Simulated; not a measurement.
Results of a calculation; reference values are marked as such.
Task: Isoelectronic series with 43 electrons, all held in the configuration [Kr] 4d7, which need not be the ground one along the series. Level of theory: scalar-relativistic Kohn-Sham, PBE, spin-unpolarised, spherical densities, point nucleus (a radial shooting solver on a logarithmic mesh with Libxc functionals). Total energies (hartree) and orbital eigenvalues (hartree) (* marks an orbital that is empty in some or all of the ions):

ion    E (hartree)        5p*        5s*        4f*         4d         4p
Ra45+  -23638.3481  -56.70645  -61.68273  -77.58049  -88.13265  -99.33731
Ac46+  -24289.2070  -58.99631  -64.21640  -80.81320  -91.60241  -103.1513
Th47+  -24951.5743  -61.33258  -66.80810  -84.10902  -95.13812  -107.0403
Pa48+  -25625.6404  -63.71543  -69.45864  -87.46796  -98.73987  -111.0044
U49+   -26311.6051  -66.14507  -72.16887  -90.89002  -102.4078  -115.0443
Np50+  -27009.6786  -68.62170  -74.93968  -94.37518  -106.1419  -119.1601
Pu51+  -27720.0818  -71.14552  -77.77202  -97.92347  -109.9423  -123.3524
Am52+  -28443.0474  -73.71675  -80.66688  -101.5349  -113.8093  -127.6215
Bk54+  -29927.6614  -79.00230  -86.64840  -108.9470  -121.7428  -136.3919
Cf55+  -30689.8431  -81.71706  -89.73734  -112.7478  -125.8097  -140.8941
Es56+  -31465.6560  -84.48012  -92.89334  -116.6118  -129.9435  -145.4748
Fm57+  -32255.4081  -87.29171  -96.11772  -120.5388  -134.1443  -150.1345
Md58+  -33059.4264  -90.15207  -99.41185  -124.5291  -138.4122  -154.8737
No59+  -33878.0587  -93.06145  -102.7772  -128.5825  -142.7474  -159.6928
Lr60+  -34711.6763  -96.02009  -106.2154  -132.6991  -147.1498  -164.5923
Rf61+  -35560.6756  -99.02823  -109.7280  -136.8789  -151.6198  -169.5727
Db62+  -36425.4808  -102.0862  -113.3168  -141.1219  -156.1573  -174.6344
Sg63+  -37306.5473  -105.1941  -116.9838  -145.4281  -160.7625  -179.7780
Bh64+  -38204.3649  -108.3523  -120.7310  -149.7975  -165.4355  -185.0040
Hs65+  -39119.4616  -111.5612  -124.5606  -154.2301  -170.1765  -190.3128

Estimate the row of Cm53+.

Result: E (hartree) -29178.8209; 5p* -76.33561; 5s* -83.62531; 4f* -105.2094; 4d -117.7427; 4p -131.9679.

Time and hardware: 21 timed runs behind this took 0.13 to 0.21 s of wall time each (median 0.14 s), on one thread (processor not recorded).
